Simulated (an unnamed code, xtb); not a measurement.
System: sum formula AlOF, net charge 0, singlet state. SMILES: [O]=[Al][F]

Atoms: Al1, O2, F3. Bonds: Al1-O2, Al1-F3.

Optimised bond lengths (Å) and angles (degrees) at several levels: GFN-FF with xtb; GFN2-xTB with xtb; PBE/def2-TZVP with the unnamed code; r2SCAN/def2-TZVP with the unnamed code; B3LYP-D3(BJ)/def2-TZVP with the unnamed code; PBE0/def2-TZVP with the unnamed code; wB97X-V/def2-TZVP with the unnamed code.

```json
[
 {"coordinate": "Al1-O2", "GFN-FF": "1.648", "GFN2-xTB": "1.566", "PBE/def2-TZVP": "1.613", "r2SCAN/def2-TZVP": "1.599", "B3LYP-D3(BJ)/def2-TZVP": "1.597", "PBE0/def2-TZVP": "…", "wB97X-V/def2-TZVP": "1.591"},
 {"coordinate": "Al1-F3", "GFN-FF": "1.693", "GFN2-xTB": "1.639", "PBE/def2-TZVP": "1.652", "r2SCAN/def2-TZVP": "1.634", "B3LYP-D3(BJ)/def2-TZVP": "1.636", "PBE0/def2-TZVP": "…", "wB97X-V/def2-TZVP": "1.634"},
 {"coordinate": "O2-Al1-F3", "GFN-FF": "180.0", "GFN2-xTB": "179.9", "PBE/def2-TZVP": "180.0", "r2SCAN/def2-TZVP": "180.0", "B3LYP-D3(BJ)/def2-TZVP": "180.0", "PBE0/def2-TZVP": "…", "wB97X-V/def2-TZVP": "180.0"}
]
```

Question: Complete the blanks.

Answer: 
- Al1-O2, PBE0/def2-TZVP: 1.593
- Al1-F3, PBE0/def2-TZVP: 1.631
- O2-Al1-F3, PBE0/def2-TZVP: 180.0
